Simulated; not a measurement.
Reactions of C$_{3}$H$_{7}$BO, SMILES `CB1OC1C`.

Computed with an electronic-structure code on PBE0-D4/def2-TZVP structures; ΔE is electronic, products minus reactants. CBS: MP2 limit from def2 TZ/QZ plus the TZ coupled-cluster correction, frozen cores. This one scheme is used for every species. Triplets are unrestricted, without spin–orbit coupling. Elements past krypton have def2 core potentials. For Ge, Te outer-core shells are correlated without core-valence functions, which leaves a few kJ/mol of doubt a bond. Scalar relativity is left out up to krypton. One conformer a species, not always the lowest.

(1) Order these by ΔE at CCSD(T)/CBS, lowest first. (An estimate is asked.)
A. `CB1OC1C` + `[GeH3][TeH]` → `C[Te][GeH3]` + `CC1BO1`
B. `CB1OC1C` → `CC1BO1` + `[CH2]` (triplet)
C. `CB1OC1C` → `BCC1CO1`
D. `CB1OC1C` → `CC1CB1O`
E. `CB1OC1C` → `B/C(O)=C/C`
F. `CB1OC1C` → `BC1(O)CC1`
G. `CB1OC1C` + `F[SiH2]N[SiH2]Cl` → `CN([SiH2]F)[SiH2]Cl` + `CC1BO1`
H. `CB1OC1C` + NH₃ → `CC1OB1N` + CH₄

Largest T1 diagnostic: 0.015, for `CC1BO1`.

## Answers

(1) H (-89.9 kJ/mol), D (+10.4 kJ/mol), A (+47.3 kJ/mol), G (+95.5 kJ/mol), E (+123.0 kJ/mol), F (+180.8 kJ/mol), C (+219.8 kJ/mol), B (+491.0 kJ/mol).

Wall-clock times of runs on species here: PBE0-D4/def2-TZVP vibrational analysis (9 runs), 1.7 s to 2.6 min each. They ran on 2 to 4 threads of AMD EPYC 7R13 or Arm Neoverse V2 (where recorded). Some shared hosts; development build.
